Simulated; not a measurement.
Isoelectronic series with 20 electrons, each ion in its NIST ground configuration. Method: scalar-relativistic Kohn-Sham, PBE, spin-polarised, spherical densities, finite nucleus; open shells are filled with parallel spins first (spin-orbit coupling, left out, can overturn this in heavy ions); Fermi nuclear charge, rms radius of each element as measured or else 0.836 A^(1/3) + 0.57 fm; computed with a radial shooting solver on a logarithmic mesh with Libxc functionals. Total energies (hartree) and orbital eigenvalues (hartree) (* marks an orbital that is empty in some or all of the ions):

[
 {"ion": "Pt58+", "configuration": "[Ar] 3d2", "E (hartree)": "-15003.2217", "3d down*": "-213.8250", "3d up": "-214.4842", "3p down": "-231.7134", "3p up": "-232.2238"},
 {"ion": "Hg60+", "configuration": "[Ar] 3d2", "E (hartree)": "-15892.2626", "3d down*": "-228.0807", "3d up": "-228.7605", "3p down": "-247.1659", "3p up": "-247.6926"},
 {"ion": "Pb62+", "configuration": "[Ar] 3d2", "E (hartree)": "-16813.6077", "3d down*": "-242.8056", "3d up": "-243.5061", "3p down": "-263.1653", "3p up": "-263.7084"},
 {"ion": "Po64+", "configuration": "[Ar] 3d2", "E (hartree)": "-17768.1465", "3d down*": "-258.0016", "3d up": "-258.7227", "3p down": "-279.7182", "3p up": "-280.2778"},
 {"ion": "Rn66+", "configuration": "[Ar] 3d2", "E (hartree)": "-18756.7605", "3d down*": "-273.6703", "3d up": "-274.4121", "3p down": "-296.8313", "3p up": "-297.4077"},
 {"ion": "Ra68+", "configuration": "[Ar] 3d2", "E (hartree)": "-19780.9364", "3d down*": "-289.8134", "3d up": "-290.5758", "3p down": "-314.5117", "3p up": "-315.1050"},
 {"ion": "Th70+", "configuration": "[Ar] 3d2", "E (hartree)": "-20841.5397", "3d down*": "-306.4328", "3d up": "-307.2160", "3p down": "-332.7667", "3p up": "-333.3771"},
 {"ion": "U72+", "configuration": "[Ar] 3d2", "E (hartree)": "-21939.8984", "3d down*": "-323.5305", "3d up": "-324.3343", "3p down": "-351.6041", "3p up": "-352.2317"},
 {"ion": "Pu74+", "configuration": "[Ar] 3d2", "E (hartree)": "-23077.6081", "3d down*": "-341.1083", "3d up": "-341.9328", "3p down": "-371.0316", "3p up": "-371.6766"},
 {"ion": "Cm76+", "configuration": "[Ar] 3d2", "E (hartree)": "-24256.8141", "3d down*": "-359.1679", "3d up": "-360.0131", "3p down": "-391.0571", "3p up": "-391.7198"},
 {"ion": "Cf78+", "configuration": "[Ar] 3d2", "E (hartree)": "-25477.9179", "3d down*": "-377.7120", "3d up": "-378.5779", "3p down": "-411.6900", "3p up": "-412.3705"},
 {"ion": "Fm80+", "configuration": "[Ar] 3d2", "E (hartree)": "-26743.1946", "3d down*": "-396.7423", "3d up": "-397.6290", "3p down": "-432.9388", "3p up": "-433.6374"},
 {"ion": "No82+", "configuration": "[Ar] 3d2", "E (hartree)": "-28055.0397", "3d down*": "-416.2609", "3d up": "-417.1684", "3p down": "-454.8125", "3p up": "-455.5294"},
 {"ion": "Rf84+", "configuration": "[Ar] 3d2", "E (hartree)": "-29414.9135", "3d down*": "-436.2703", "3d up": "-437.1986", "3p down": "-477.3212", "3p up": "-478.0566"},
 {"ion": "Sg86+", "configuration": "[Ar] 3d2", "E (hartree)": "-30826.2567", "3d down*": "-456.7724", "3d up": "-457.7215", "3p down": "-500.4742", "3p up": "-501.2283"},
 {"ion": "Hs88+", "configuration": "[Ar] 3d2", "E (hartree)": "-32291.5844", "3d down*": "-477.7694", "3d up": "-478.7393", "3p down": "-524.2818", "3p up": "-525.0550"},
 {"ion": "Ds90+", "configuration": "[Ar] 3d2", "E (hartree)": "-33811.6789", "3d down*": "-499.2645", "3d up": "-500.2554", "3p down": "-548.7560", "3p up": "-549.5485"}
]

Run times: 17 timed runs behind this needed 0.15 to 0.17 s of wall time each (median 0.15 s), on one thread (processor not recorded).
